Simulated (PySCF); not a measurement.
Ranking problems on computed properties.

Each SMILES stands for a single optimised conformer of the isolated species, non-relativistic unless stated; the electronic structure was computed with PySCF and density fitting.

Dipoles, sizes and rotational constants follow the conformer. The torsions of the flexible species, by atom-mapped SMILES:
- `[CH2:1]=[C:2]([CH3:3])[Si:4]([NH2:5])([NH2:6])[C:7]#[N:8]`: C1–C2–Si4–N5 -124°, H–N5–Si4–C2 -72°, H–N5–Si4–C2 68°, H–N6–Si4–C2 174°, H–N6–Si4–C2 -47°
- `[CH3:1][O:2]/[CH:3]=[CH:4]\[C:5](=[O:6])[Cl:7]`: C1–O2–C3–C4 178°, C3–C4–C5–O6 179°
- `[CH3:1][SiH:2]([CH3:3])[n:4]1[cH:5][cH:6][n:7][n:8]1`: C1–Si2–N4–C5 -123°

Question: Rank by electronic spatial extent ⟨r²⟩ about the centre of nuclear charge, highest first (PBE0/def2-SVPD at GFN2-xTB geometries).
A. `Cc1nn(C)nc1[SiH3]`
B. `C[SiH](C)n1ccnn1`
C. `C=C(C)[Si](N)(N)C#N`
D. `CO/C=C\C(=O)Cl`

Answer: A (1289 bohr²), C (1225 bohr²), B (1209 bohr²), D (1037 bohr²).

Question: Rank by lowest triplet excitation (Tamm–Dancoff), lowest first (TDA PBE0/def2-SVPD at GFN2-xTB geometries).
A. `n1n(C)nc(c1C)[SiH3]`
B. `C=C(C)[Si](N)(N)C#N`
C. `CO/C=C\C(=O)Cl`
D. `C[SiH](C)n1ccnn1`

Answer: C (3.37 eV), B (4.23 eV), D (4.60 eV), A (4.72 eV).

Question: Rank by lowest singlet excitation, highest first (TDDFT PBE0/def2-SVPD at GFN2-xTB geometries).
A. `CO/C=C\C(=O)Cl`
B. `Cc1nn(C)nc1[SiH3]`
C. `C(#N)[Si](N)(N)C(C)=C`
D. `c1nnn([SiH](C)C)c1`

Answer: B (6.26 eV), C (5.99 eV), D (5.54 eV), A (4.49 eV).

Give the two extremes of that set as wavelengths.

`CO/C=C\C(=O)Cl`: 276 nm; `Cc1nn(C)nc1[SiH3]`: 198 nm.

Cost: 4 timed runs behind this (TDDFT PBE0/def2-SVPD; inputs of 12 to 17 atoms) needed 76 s to 2.4 min of wall time each, on one thread (processor not recorded).
